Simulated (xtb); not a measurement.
xtb input:

```bash
xtb mol.xyz --gfnff --opt tight --chrg 0 --uhf 1
```
mol.xyz:
```
3

B      0.14414957    -0.00616732    -0.00768719
H     -0.40731316    -1.05719127    -0.00044344
H     -0.31343467     1.08802789     0.03887940
```

Task: Predict the final energy.

Result: -0.28363 Eh (GFN-FF). This is the force-field energy of a linear H–B–H structure (B–H 1.18 Å): GFN-FF straightens the bent starting geometry, whereas the real BH2 radical is bent in its ground state.
